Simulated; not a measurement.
All-electron atom: Os in [Xe] 4f14 5d6 6s1.5 6d0.5 (fractional occupations, a model configuration). Method: Dirac Kohn-Sham, SOGGA, spin-unpolarised, spherical densities, finite nucleus; open shells are shared between the two j in proportion to 2j + 1; Fermi nuclear charge, rms radius 5.4126 fm; computed with a radial shooting solver on a logarithmic mesh with Libxc functionals.

X-ray form factor f0, the Fourier transform of the density (f0(0) = 76):

sin(theta)/lambda (1/angstrom),f0 (electrons)
0.05,74.423
0.1,71.699
0.15,68.084
0.2,64.250
0.25,60.509
0.3,56.967
0.4,50.557
0.5,45.031
0.6,40.293
0.8,32.622
1,26.739
1.25,21.459
1.5,18.050
2,14.237

The run behind this took 0.34 s (wall time) on one thread (processor not recorded).
